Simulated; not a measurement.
Molecule: C₂H₃ (charge +1, singlet). It need not be the lowest isomer of its formula. SMILES: [CH+][CH].[H]
Structure (B3LYP-D3(BJ)/def2-TZVP minimum search):
```xyz
5

C     -0.6093    -0.0715    -0.0082
C      0.6086    -0.0774     0.0055
H     -1.6878    -0.0752    -0.0204
H      1.6870    -0.0915     0.0174
H      0.0049     1.0601     0.0193
```
Charge +1, spin multiplicity 1.

Quantity: vertical electron affinity (to the doublet state of charge +0; a negative value means that the extra electron is unbound and the number depends on the basis; each state is the SCF solution reached for its spin), in eV. Cores are frozen in the correlated levels unless marked. Open shells are spin-unrestricted. No spin-orbit coupling. Non-relativistic. CBS marks a two-point X^-3 extrapolation of the correlation energy; Hartree-Fock from the larger set. [CCSD(T)-MP2]/basis is that difference in the basis named.

```json
[
 {"level": "HF/aug-cc-pVDZ", "program": "unnamed code", "vertical electron affinity (eV)": "4.43", "minus last row": "-0.83"},
 {"level": "PBE/def2-TZVPD", "program": "unnamed code", "vertical electron affinity (eV)": "5.54", "minus last row": "0.28"},
 {"level": "B3LYP/def2-TZVPD", "program": "unnamed code", "vertical electron affinity (eV)": "5.48", "minus last row": "0.22"},
 {"level": "wB97X-V/def2-TZVPD", "program": "unnamed code", "vertical electron affinity (eV)": "5.26", "minus last row": "0.00"},
 {"level": "SCS-MP2/def2-TZVPPD", "program": "unnamed code", "vertical electron affinity (eV)": "4.95", "minus last row": "-0.31"},
 {"level": "CCSD/aug-cc-pVDZ", "program": "unnamed code", "vertical electron affinity (eV)": "5.03", "minus last row": "-0.23"},
 {"level": "RI-MP2/CBS(aug-cc-pVTZ,aug-cc-pVQZ)+[CCSD(T)-MP2]/aug-cc-pVTZ", "program": "unnamed code", "vertical electron affinity (eV)": "5.26", "minus last row": "0.00"}
]
```
